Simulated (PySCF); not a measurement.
**Calculated NMR parameters of C=C(C#C[SiH2]C)NC(C)=O**

| Property | Result |
| --- | --- |
| Formula | C7H11NOSi |
| SMILES | C=C(C#C[SiH2]C)NC(C)=O |
| InChI | InChI=1S/C7H11NOSi/c1-6(4-5-10-3)8-7(2)9/h1,10H2,2-3H3,(H,8,9) |
| Point group of the computed structure | Cs |
| Degrees of unsaturation | 4 |
| Carbon signals | 7 |
| Proton signals | 6 |

Molfile (atoms numbered from 1):
```
C7H11NOSi
     RDKit          3D

 21 20  0  0  0  0  0  0  0  0999 V2000
    1.1182   -1.1772   -1.7532 C   0  0  0  0  0  0  0  0  0  0  0  0
    0.8727   -0.4113   -0.6877 C   0  0  0  0  0  0  0  0  0  0  0  0
   -0.4513   -0.1773   -0.2278 C   0  0  0  0  0  0  0  0  0  0  0  0
   -1.5642    0.0441    0.1902 C   0  0  0  0  0  0  0  0  0  0  0  0
   -3.2906    0.3448    0.7843 Si  0  0  0  0  0  4  0  0  0  0  0  0
   -4.4834   -0.5898   -0.3552 C   0  0  0  0  0  0  0  0  0  0  0  0
    1.8463    0.2393    0.0897 N   0  0  0  0  0  0  0  0  0  0  0  0
    3.2007    0.2234   -0.0759 C   0  0  0  0  0  0  0  0  0  0  0  0
    3.9150    1.0536    0.9731 C   0  0  0  0  0  0  0  0  0  0  0  0
    3.7761   -0.3777   -0.9521 O   0  0  0  0  0  0  0  0  0  0  0  0
    0.3032   -1.6336   -2.2854 H   0  0  0  0  0  0  0  0  0  0  0  0
    2.1179   -1.3543   -2.1001 H   0  0  0  0  0  0  0  0  0  0  0  0
   -3.3867   -0.1501    2.1642 H   0  0  0  0  0  0  0  0  0  0  0  0
   -3.5409    1.7914    0.7327 H   0  0  0  0  0  0  0  0  0  0  0  0
   -4.2831   -1.6576   -0.3450 H   0  0  0  0  0  0  0  0  0  0  0  0
   -4.3951   -0.2490   -1.3830 H   0  0  0  0  0  0  0  0  0  0  0  0
   -5.5150   -0.4443   -0.0465 H   0  0  0  0  0  0  0  0  0  0  0  0
    1.4767    0.7782    0.8603 H   0  0  0  0  0  0  0  0  0  0  0  0
    3.5895    2.0905    0.9184 H   0  0  0  0  0  0  0  0  0  0  0  0
    4.9850    1.0049    0.7944 H   0  0  0  0  0  0  0  0  0  0  0  0
    3.7000    0.6689    1.9680 H   0  0  0  0  0  0  0  0  0  0  0  0
  1  2  2  0
  2  3  1  0
  3  4  3  0
  4  5  1  0
  5  6  1  0
  2  7  1  0
  7  8  1  0
  8  9  1  0
  8 10  2  0
  1 11  1  0
  1 12  1  0
  5 13  1  0
  5 14  1  0
  6 15  1  0
  6 16  1  0
  6 17  1  0
  7 18  1  0
  9 19  1  0
  9 20  1  0
  9 21  1  0
M  END
```

- GIAO PBE0/pcSseg-1 shieldings
- structure optimised with GFN2-xTB
- program: PySCF
- no relativistic terms, fast rotation and ring inversion assumed for equivalent nuclei, one conformer, no solvent

Referencing at the same level of theory: 1H (σref 31.72), 13C (σref 186.93), 29Si (σref 349.16) vs TMS; 15N (σref 267.73) against NH3; 17O (σref 336.08) against H2O.

```tsv
carbon	δC, type	δH (multiplicity)	HMBC from (2–3 bonds)	span of the C tensor (ppm)
C1	116.5, CH2	H11 5.50 (br s); H12 7.15 (br s)	–	210
C2	129.3, C	–	H12, H11	180
C3	112.4, C	–	H12, H11, H13/H14	301
C4	93.7, C	–	H13/H14, H15/H16/H17	217
C6	-5.1, CH3	0.36 (t)	H13/H14	10
C8	169.6, C	–	H19/H20/H21	167
C9	26.6, CH3	2.00 (s)	–	65
```

Other nuclei:
```
  atoms  nucleus                          environment  δ (ppm)  σ (ppm)
    H18       1H   hydrogen on an amide-type nitrogen     6.02    25.70
H13/H14       1H  hydrogen on a silicon bonded to 2 C     4.52    27.19
    Si5     29Si           silicon bonded to 2 C, 2 H    -68.9    418.1
     N7      15N                  amide-type nitrogen    159.2    108.6
    O10      17O           amide-type carbonyl oxygen    465.2   -129.1
```

Carbon types of the structure: 4 × C, 1 × CH2, 2 × CH3, leaving 3 H on heteroatoms. δC 169.6: amide carbonyl carbon; it is a carbonyl in resonance with an O or N lone pair, the region of acids, esters and amides. δC 129.3: alkene carbon bearing nitrogen; the olefinic region. δC 116.5: β carbon of an enol-ether or enamine type C=C. δC 112.4, 93.7: alkyne carbon. δH 0.36: hydrogen on a methyl carbon bonded to Si; an electropositive neighbour shields it, as in TMS itself.

OH/NH shifts are gas-phase values; hydrogen bonding in solution moves them, usually downfield. Shifts are as computed. Against solution values, carbons near 30 ppm lie about +3 ppm off and those near 130 ppm about +5 ppm. Of 1211 compounds with measured shifts, 218 miss one by over three times the rms of a fit or turn the order of signals round; such compounds aren't used in these exercises. Hydrogen bonding in solution shields acid and N–H amide carbonyl oxygens by tens of ppm. Hydrogen bonding in solution deshields acid and N–H amide carbonyl carbons by as much as 10 ppm beyond these values. Unscaled 17O shifts of doubly bonded oxygen tend to come out too high, by tens of ppm or more. Experimental scales use liquid or dissolved standards, which lie at an offset from isolated NH3 (liquid NH3: subtract about 20 ppm) and H2O (liquid H2O: subtract about 36 ppm). Unscaled 15N shifts of sp2 nitrogen come out 20 to 40 ppm too high even then. Multiplicities follow the n + 1 count of equivalent neighbours, as no J values were calculated; m marks all less simple cases, F and P coupling included.

Run time: the PBE0/pcSseg-1 NMR shielding run behind this (21 atoms in its input) took 63 s of wall time on one thread of Arm Neoverse V2, with a peak memory of 1 GiB. The host was shared, so the time is rough.
